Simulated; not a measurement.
`C[Se][AlH][F]` + `O[SiH](S)Cl` → `CO[SiH](S)Cl` + `[F][AlH][SeH]`  (substitution at a C–Se bond)

Gas-phase electronic energies from the program, PBE0-D4/def2-TZVP geometries. CCSD(T)/CBS adds triple-zeta CCSD(T) − MP2 to the extrapolated MP2 energy (def2 sets, frozen cores). DFT in def2-TZVPP. For Se outer-core shells are correlated without core-valence functions, which leaves a few kJ/mol of doubt a bond. Scalar relativity is left out up to krypton. Each species was taken in one conformer, which may not be the lowest.

```csv
level,ΔE (kcal/mol),difference from CCSD(T)/CBS
revPBE-D4,11.0,0.0
B97M-V,9.6,-1.4
r2SCAN0-D4,10.3,-0.7
ωB97X-V,9.3,-1.7
ωB97M-V,10.1,-0.9
r2SCAN,10.5,-0.5
PBE0,10.8,-0.2
r2SCANh,10.5,-0.5
LC-ωPBE,9.9,-1.1
HF/def2-SVP,3.8,-7.2
MP2/def2-SVP,6.7,-4.3
HF/def2-TZVPP,7.5,-3.5
MP2/def2-TZVPP,12.0,1.0
CCSD(T)/def2-TZVPP,10.4,-0.6
MP2/def2-QZVPP,12.3,1.3
MP2/CBS(def2),12.5,1.5
CCSD(T)/CBS,11.0,0
```

Largest T1 diagnostic among the species: 0.011.

Leaving LDA and LC-ωPBE aside and taking each functional with its dispersion term where it has one, the values, not all of them listed here, spread over 2.4 kcal/mol, from CAM-B3LYP-D4 to revPBE-D4. LDA lies −1.2 kcal/mol from PBE without D4. In def2-TZVPP, CCSD(T) changes the Hartree–Fock value by +2.9 kcal/mol (the triples alone add +0.4 kcal/mol) and MP2 changes it by +4.5 kcal/mol. At CCSD(T), def2-SVP lies −6.1 kcal/mol from the extrapolated value and def2-TZVPP −0.6 kcal/mol.

CCSD(T)/CBS has its own doubt, a few kJ/mol and more with outer-core shells, so smaller differences from it don't rank the levels.

Wall-clock times of runs on species here (5 to 10 atoms): revPBE-D4/def2-TZVPP single point (4 runs), 1.3 to 4.3 s each on 2 to 4 threads; PBE0-D4/def2-TZVP vibrational analysis (4 runs), 35 s to 2.1 min each on 2 to 4 threads, plus one NVIDIA H100 GPU for one of the runs. They ran on AMD EPYC 7R13 or Arm Neoverse V1 (where recorded). Some hosts and some GPUs were shared, and the program was a development build.
